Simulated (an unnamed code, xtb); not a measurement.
# C2H7OSi+: 6 structures ranked

6 gas-phase structures of C2H7OSi+, found in a search over its isomers (lower ones may exist). Each was relaxed with GFN2-xTB; where two conformers were screened, the lower at r2SCAN-D4/def2-SVP is listed:

A. `CO[SiH+]C`, a singlet
B. `CCO[SiH2+]`, a singlet
C. `CC[SiH+]O`, a singlet
D. `C[CH+]O[SiH3]`, a singlet
E. `C1C[SiH2][OH+]1`, a singlet
F. `C[Si+](C)O`, a singlet

Estimate their order in r2SCAN-D4/def2-SVP energy at these geometries, lowest first.

Calculated order at r2SCAN-D4/def2-SVP: F (0.000), C (0.989), A (1.206), D (1.515), E (1.572), B (1.955) eV.

Energies above the lowest of each column, in eV; the last columns are at PBE-D3(BJ)/def2-SVP geometries and were run for some of them only (a dash: not run or not comparable):

```tsv
structure	GFN2-xTB	HF/STO-3G	r2SCAN-D4/def2-SVP	PBE-D3(BJ)/def2-SVP	CCSD(T)/def2-SVP + ΔMP2/def2-TZVPP
F	0.076	0.187	0.000	0.000	0.000
C	0.146	1.087	0.989	0.927	0.940
A	0.169	0.931	1.206	–	–
D	0.895	0.962	1.515	–	–
E	1.219	0.000	1.572	–	–
B	0.000	1.759	1.955	–	–
```

CCSD(T)/def2-SVP + ΔMP2/def2-TZVPP puts F lowest of those it was run on; GFN2-xTB picks B, HF/STO-3G picks E. Some further structures that were screened fall inside this span and aren't listed. Flexible structures stand in one conformer each, not always the lowest. Frequencies (PBE-D3(BJ)/def2-SVP) were run for C, F alone. ΔMP2 is the change of the MP2 energy from the smaller to the larger basis.

Over these structures GFN2-xTB departs from r2SCAN-D4/def2-SVP by 0.490 eV on average once a common shift is removed. The r2SCAN-D4/def2-SVP energy: about 1.7 s on a shared host (unnamed code).

Hardware for the timed runs behind this: 2 threads of Arm Neoverse V1. The machines were shared with other jobs. The unnamed code was a development build.
